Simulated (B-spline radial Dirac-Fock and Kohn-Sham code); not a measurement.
**Dipole and non-dipole photoemission parameters of Bk 4f5/2**

System: the free berkelium atom, [Rn] 5f9 7s2; threshold 511.0 eV (tabulated edge). Model: Dirac-Hartree-Slater photoionisation with a Latter tail; cross sections with all multipoles, angular parameters from the dipole term and its interference with E2. Program: a radial B-spline solver.

For linearly polarised light dσ/dΩ = σ/(4π) [1 + β P₂(cos θ) + (δ + γ cos²θ) sin θ cos φ], with θ from the polarisation vector and φ the angle between the beam and the projection of the electron momentum on the plane normal to the polarisation.

| hν (eV) | σ (kb) | β | γ | δ |
| --- | --- | --- | --- | --- |
| 623 | 1140 | 0.860 | 0.008 | 0.001 |
| 684 | 1560 | 0.447 | -0.018 | 0.000 |
| 725 | 1540 | 0.366 | -0.026 | -0.001 |
| 1000 | 958 | 0.528 | -0.057 | 0.008 |
| 1210 | 638 | 0.692 | -0.055 | 0.022 |
| 1253.6 | 588 | 0.720 | -0.052 | 0.025 |
| 1260 | 581 | 0.723 | -0.051 | 0.025 |
| 1486.9 | 386 | 0.839 | -0.024 | 0.040 |
| 2000 | 172 | 0.985 | 0.081 | 0.067 |
| 2110 | 147 | 1.003 | 0.108 | 0.073 |
| 2400 | 100 | 1.038 | 0.182 | 0.086 |
| 3010 | 49.8 | 1.074 | 0.342 | 0.112 |
| 3180 | 41.7 | 1.078 | 0.386 | 0.118 |
| 4390 | 14.2 | 1.068 | 0.680 | 0.164 |
| 7640 | 1.90 | 0.960 | 1.270 | 0.275 |
| 7680 | 1.86 | 0.958 | 1.276 | 0.276 |
| 9670 | ? | ? | ? | ? |
| 15000 | 0.130 | 0.753 | 1.998 | 0.499 |

Q: Give the values at 9670 eV.

A: σ = 0.765 kb, β = 0.893, γ = 1.530, δ = 0.340.

Values without a named source are computed, but for edge energies of neutral atoms, which are taken from tables.
